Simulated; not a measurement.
`CCC([SiH3])Cl` + `OC(F)(F)F` → `FC(F)(F)O[SiH3]` + `CCCCl`  (ligand exchange at the Si–C bond)

Computed with an electronic-structure code on PBE0-D4/def2-TZVP structures; ΔE is electronic, products minus reactants. CBS: MP2 limit from def2 TZ/QZ plus the TZ coupled-cluster correction, frozen cores. One conformer a species, not always the lowest.

```csv
species,CCSD(T)/CBS(def2) energy (Eh)
`CCC([SiH3])Cl`,-868.43348
`OC(F)(F)F`,-413.21409
`FC(F)(F)O[SiH3]`,-703.52608
`CCCCl`,-578.15785
```

Work out ΔE.

ΔE = (-703.52608) + (-578.15785) − (-868.43348) − (-413.21409) = -0.03636 Eh = -95.5 kJ/mol.

Largest T1 diagnostic among the species: 0.012.

Leaving LDA and LC-ωPBE aside and taking each functional with its dispersion term where it has one, the values, not all of them listed here, spread over 24.0 kJ/mol, from BHLYP-D4 to revPBE-D4. LDA lies +5.2 kJ/mol from PBE without D4. At CCSD(T), def2-SVP lies +9.1 kJ/mol from the extrapolated value and def2-TZVPP +0.3 kJ/mol.

Wall times of runs on species here (6 to 14 atoms): revPBE-D4/def2-TZVPP single point (4 runs), 1.3 to 3 s each; CCSD(T)/def2-TZVPP single point (4 runs), 26 s to 14 min each. They ran on 2 to 4 threads of Arm Neoverse V1 or Arm Neoverse V2 (where recorded). Some hosts were shared, and the program was a development build.
